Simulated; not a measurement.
Harmonic frequencies (cm⁻¹) at PBE0-D4/def2-TZVP from the program: 80, 152, 372, 422, 442, 541, 552, 596, 638, 670, 705, 707, 734, 834, 855, 978, 1088, 1204, 1215, 1254, 1369, 1426, 1472, 1708, 1973, 3033, 3067, 3198, 3295, 3665.

(1) Which molecule is it?
A. `C=C1[NH][AlH][CH2]O1`
B. `[CH3][Al]([CH3])[N]=C=O`
C. `C#CC(C)(C)F`
D. `CC([SiH3])=S`

Results:

(1) A.

Wall times of runs on species here: PBE0-D4/def2-TZVP vibrational analysis (4 runs), 2 to 4 min each. They ran on 2 to 4 threads of various Arm Neoverse and Intel Xeon processors (where recorded). Some shared hosts; development build.
